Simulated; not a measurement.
The gradient vanishes at this geometry of [SiH3]−.

```xyz
4

Si     0.0000     0.0000     0.0000
H     -0.7416     0.0000     1.2846
H     -0.7416     0.0000    -1.2846
H      1.4833     0.0000     0.0000
```
Charge -1, spin multiplicity 1.

Q: Minimum or saddle, according to frozen-core CCSD(T)/def2-TZVPD, restricted as run?

A: First-order saddle, 971i cm⁻¹. Harmonic wavenumbers (cm⁻¹): 971i, 870, 870, 2212, 2233, 2233. The lowest imaginary mode moves mainly H2, H3, H4. Stepping along it and relaxing lowers the energy by 29.3 kcal/mol: the bonds are kept, in a shape that is pyramidal, angles summing to 283° (that point against this one: H–Si 1.54 against 1.48 Å; sorted bond angles differing by up to 26°), and the point group is then C3v (minimum). At the first point: The log notes that the restricted HF determinant, a minimum among restricted ones, is lowered by spin polarisation, as is common in HF with low-lying triplets, stretched bonds or diradicals.
